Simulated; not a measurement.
`C[SiH](N)[SeH]` + `C=C(C)O` → `C/C(O)=C\[SeH]` + `C[SiH2]N`  (formal exchange of groups at the Se–Si bond)

Gas-phase electronic energies from the program, PBE0-D4/def2-TZVP geometries. CBS: MP2 limit from def2 TZ/QZ plus the TZ coupled-cluster correction, frozen cores. Functionals use def2-TZVPP. B3LYP here is the variant with VWN-RPA as its local correlation; programs differ in this. For Se outer-core shells are correlated without core-valence functions, which leaves a few kJ/mol of doubt a bond. Scalar relativity is left out up to krypton. One conformer a species, not always the lowest.

```json
{"level": "B3LYP-D4", "ΔE (kJ/mol)": "123.4"}
{"level": "r2SCAN", "ΔE (kJ/mol)": "127.8"}
```

What does CCSD(T)/CBS give? (Best estimate.)

The calculation gave: +125.8 kJ/mol. The listed levels differ from it by -2.4, 2.0 kJ/mol.

Largest T1 diagnostic among the species: 0.012.

In def2-TZVPP, CCSD(T) changes the Hartree–Fock value by −10.4 kJ/mol (the triples alone add −2.0 kJ/mol) and MP2 changes it by −8.5 kJ/mol. From PBE to PBE0 (25 % exact exchange), in def2-TZVPP and without D4, ΔE moves by +4.3 kJ/mol.

CCSD(T)/CBS has its own doubt, a few kJ/mol and more with outer-core shells, so smaller differences from it don't rank the levels.

Wall times of runs on species here (10 to 11 atoms): PBE0-D4/def2-TZVPP single point (4 runs), 1.4 to 3.7 s each; CCSD(T)/def2-TZVPP single point (4 runs), 44 s to 5.2 min each. They ran on 2 to 4 threads of Arm Neoverse V1 or Arm Neoverse V2 (where recorded). Some hosts were shared with other jobs. The program was a development build.
